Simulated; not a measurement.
Basis sets compared for Cu(AsH3)(SMe) (CH₆AsCuS). The state is a singlet with charge 0. Geometry PBE0-D4/def2-SVP. The program on 4 threads of Arm Neoverse V1 on a shared host; times are rough, and most runs start from earlier orbitals.

```tsv
atom	x (Å)	y (Å)	z (Å)
Cu1	-0.2581	0.2735	0.6790
As2	-1.7510	-1.3494	1.3084
H3	-2.9286	-1.6952	0.4252
H4	-2.5277	-1.1799	2.5937
H5	-1.2884	-2.7672	1.5574
S6	1.1164	1.8467	0.1791
C7	1.7897	1.2909	-1.4266
H8	2.3262	0.3332	-1.3482
H9	2.5098	2.0498	-1.7688
H10	1.0116	1.1974	-2.1993
```

Binding counts from free atoms (Cu doublet, As quartet, H doublet, S triplet, C triplet) in the same basis, without a counterpoise term.

| level | functions | energy (Eh) | HOMO (eV) | LUMO (eV) | binding per atom (eV) | wall time |
| --- | --- | --- | --- | --- | --- | --- |
| HF/STO-3G | 56 | -4263.6320 | -2.73 | 4.13 | – | 0.7 s |
| PBE-D4/def2-SVP | 125 | -4314.8475 | -3.94 | -1.38 | 3.09 | 1.2 s |
| PBE0-D4/def2-SVP | 125 | -4314.9598 | -4.97 | -0.62 | 3.01 | 1.9 s |

(1) Estimate the rows for HF/def2-TZVP, PBE-D4/def2-TZVP, PBE0-D4/def2-TZVP (with forces).

Answers

(1) 
| level | functions | energy (Eh) | HOMO (eV) | LUMO (eV) | binding per atom (eV) | wall time |
| --- | --- | --- | --- | --- | --- | --- |
| HF/def2-TZVP | 197 | -4312.0628 | -7.61 | 1.81 | 2.05 | 2.5 s |
| PBE-D4/def2-TZVP | 197 | -4315.5659 | -4.25 | -1.62 | 3.05 | 2.2 s |
| PBE0-D4/def2-TZVP (with forces) | 197 | -4315.6639 | -5.25 | -0.83 | 2.98 | 5.5 s |
